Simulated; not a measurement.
A made-up structure of C2H4FSi (charge +1), singlet:

C1  (-0.336, 1.275, 0.100)
C2  (0.104, -1.322, 0.145)
Si3  (0.409, 0.312, -0.474)
F4  (0.771, -2.396, -0.330)
H5  (-0.240, 2.316, -0.196)
H6  (-1.066, 1.071, 0.880)
H7  (1.359, 0.592, -1.492)
H8  (-0.602, -1.542, 0.904)
(Å)

It is relaxed with PBE-D4/def2-SVP and then PBE0-D4/def2-TZVP. Atoms count as bonded within 1.22 times the sum of their covalent radii (H–H: 0.88 Å). The end point is not checked to be a true minimum.

Task: Does its bonding change? (A judgement: the text doesn't fix the answer.)

Result: The calculation gives: No: no bond forms or breaks.

Where it ends: The first stage lowers the energy by 5.27 eV in 10 steps. It ends as C₂H₄FSi ([CH2][SiH][CH][F]), total charge +1:
```
atom    x (Å)    y (Å)    z (Å)
  C1  -0.4413   1.3927   0.1846
  C2   0.1616  -1.3536   0.0911
 Si3   0.5824   0.2545  -0.6409
  F4   0.6914  -2.4657  -0.2322
  H5  -0.4576   2.4638   0.0019
  H6  -1.1334   1.0503   0.9497
  H7   1.5912   0.4146  -1.6931
  H8  -0.5952  -1.4505   0.8756
```

Labels in which every atom is bracketed show which atoms are joined, not bond orders.

For scale, one of the runs: PBE0-D4/def2-TZVP relaxation, 154 basis functions, launched by `dft run in.yaml --threads 2 --pin off --events-out ev --progress --plain --max-ram 4352MiB`. The run took about 20 s on 2 CPU threads of an AMD EPYC 7B13 (shared host).
